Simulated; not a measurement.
Input:

Input:
```yaml
crystal:
  periodic: [false, false, false]
  atoms:
    - {symbol: Ge, position_ang: [-0.00295088, -0.00102521, 0.06606827]}
    - {symbol: H, position_ang: [0.03968345, -1.12074649, -1.07507425]}
    - {symbol: H, position_ang: [0.05474478, 1.15355319, -1.03911028]}
basis:
  gaussian:
    orbitals: aug-cc-pVDZ
magnetization: {spin_polarized: false}
correlation: {method: ccsd_t, electrons: outside_noble_gas}
output: {forces: true}
```

What final total energy does it print?

-2076.56200 Eh (CCSD(T)/aug-cc-pVDZ). The basis has 54 functions.
